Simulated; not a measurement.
A set of 12 reactions (ligand exchange), with CCSD(T)/CBS values in kJ/mol:

| reaction | ΔE |
| --- | --- |
| `O[P]([AlH2])[SiH3]` + `OCS` → `[AlH2][O]CS` + `OP[SiH3]` | -120.7 |
| `N[SiH2]F` + `C[SiH2]N` → `C[SiH2]N[SiH2]F` + NH₃ | -14.2 |
| `C[CH](F)[SnH2][F]` + CH₃OH → `C[O][SnH2][F]` + `CCF` | -62.3 |
| `C[SiH](O)[SiH3]` + `O[SiH2]O` → `C[SiH](O)O[SiH2]O` + SiH₄ | -145.1 |
| `CO[SiH2]S[SiH2]OC` + `[OH][GeH3]` → `CO[SiH2][O][GeH3]` + `CO[SiH2]S` | -51.5 |
| `[OH][Ga]([Br])[O][SiH3]` + `N[SiH](O)Cl` → `N[SiH](Cl)O[SiH3]` + `[OH][Ga]([OH])[Br]` | -4.0 |
| `C[SiH](S)C=O` + `O[SiH3]` → `C[SiH](S)O[SiH3]` + `C=O` | -135.9 |
| `[NH2][Sn][SH]` + `[SiH3]N[SiH3]` → `[NH2][Sn][N]([SiH3])[SiH3]` + H₂S | 40.3 |
| `C=N[SiH](N)[SiH3]` + `C=NCS` → `C=NCS[SiH3]` + `C=N[SiH2]N` | -63.4 |
| `CC([SiH3])CCl` + `[OH][Ga]([Br])[Br]` → `[SiH3][O][Ga]([Br])[Br]` + `CCCCl` | -110.0 |
| `[SiH3][SiH2][O][SnH3]` + `COB(N)O` → `COB(N)O[SiH3]` + `[SiH3][O][SnH3]` | -92.1 |
| `C[N](C)[Cd][OH]` + H₂S → `C[N](C)[Cd][SH]` + H₂O | -89.6 |

Program: an electronic-structure code. Geometries: PBE0-D4/def2-TZVP. ΔE: electronic, gas phase. CCSD(T)/CBS is the MP2 limit (def2-TZVPP, def2-QZVPP) plus CCSD(T) − MP2 in def2-TZVPP, frozen cores. This one scheme is used for every species. DFT in def2-TZVPP. B3LYP here is the variant with VWN-RPA as its local correlation; programs differ in this. Elements past krypton have def2 core potentials. For Br, Cd, Ga, Ge, Sn outer-core shells are correlated without core-valence functions, which leaves a few kJ/mol of doubt a bond. Scalar relativity is left out up to krypton. Each species was taken in one conformer, which may not be the lowest. Close contacts that the SMILES don't draw, and that count in the energies: S···Al 2.54 Å in `[AlH2][O]CS`.

**Question.** Give the mean, mean absolute and largest difference (level minus CCSD(T)/CBS, kJ/mol) for: PBE-D4, r2SCAN-D4, B3LYP-D4, ωB97M-V, B2PLYP, PBE, r2SCAN, B3LYP, HF/def2-TZVPP, SCS-MP2/def2-TZVPP, CCSD/def2-TZVPP, HF/def2-QZVPP, MP2/def2-QZVPP, SCS-MP2/def2-QZVPP. (Estimate.)

**Answer.** The calculation gave: 
```json
{"level": "PBE-D4", "mean": "12.5", "mean absolute": "12.7", "largest": "26.6"}
{"level": "r2SCAN-D4", "mean": "3.2", "mean absolute": "4.4", "largest": "10.5"}
{"level": "B3LYP-D4", "mean": "1.3", "mean absolute": "2.3", "largest": "7.1"}
{"level": "ωB97M-V", "mean": "0.4", "mean absolute": "2.9", "largest": "6.6"}
{"level": "B2PLYP", "mean": "-0.2", "mean absolute": "4.5", "largest": "11.4"}
{"level": "PBE", "mean": "13.6", "mean absolute": "13.7", "largest": "28.1"}
{"level": "r2SCAN", "mean": "3.5", "mean absolute": "4.7", "largest": "13.1"}
{"level": "B3LYP", "mean": "3.1", "mean absolute": "6.5", "largest": "22.4"}
{"level": "HF/def2-TZVPP", "mean": "-10.1", "mean absolute": "16.0", "largest": "-31.8"}
{"level": "SCS-MP2/def2-TZVPP", "mean": "-4.3", "mean absolute": "5.9", "largest": "-12.8"}
{"level": "CCSD/def2-TZVPP", "mean": "-1.5", "mean absolute": "3.3", "largest": "-8.6"}
{"level": "HF/def2-QZVPP", "mean": "-11.1", "mean absolute": "16.8", "largest": "-33.5"}
{"level": "MP2/def2-QZVPP", "mean": "-3.0", "mean absolute": "3.5", "largest": "-9.4"}
{"level": "SCS-MP2/def2-QZVPP", "mean": "-4.4", "mean absolute": "5.5", "largest": "-13.2"}
```

The largest T1 diagnostic in the set is 0.016, for `[NH2][Sn][SH]` (customary mark 0.02).

CCSD(T)/CBS is a level of theory with its own doubt, and the functionals carry their triple-zeta basis error, so these figures describe this set and don't rank the functionals.

Wall-clock times of runs on species here (3 to 17 atoms): PBE-D4/def2-TZVPP single point (47 runs), 0.2 to 5.5 s each on 2 to 4 threads, plus one NVIDIA H100 GPU for 6 of the runs; r2SCAN-D4/def2-TZVPP single point (47 runs), 0.45 to 13 s each on 2 to 4 threads, plus one NVIDIA H100 GPU for 6 of the runs; B97M-V/def2-TZVPP single point (36 runs), 0.55 to 21 s each on 2 to 4 threads, plus one NVIDIA H100 GPU for 2 of the runs; CCSD(T)/def2-QZVPP single point (9 runs), 1.4 to 87 s each on 2 to 4 threads, plus one NVIDIA H100 GPU for 2 of the runs; PBE0-D4/def2-TZVP relaxation (47 runs), 0.6 s to 6.5 min each on 2 to 4 threads, plus one NVIDIA H100 GPU for 9 of the runs; PBE0-D4/def2-TZVP vibrational analysis (35 runs), 0.8 s to 3.9 min each on 2 to 4 threads, plus one NVIDIA H100 GPU for 4 of the runs. They ran on various AMD EPYC, Arm Neoverse and Intel Xeon processors (where recorded). Some hosts and some GPUs were shared with other jobs. The program was a development build.
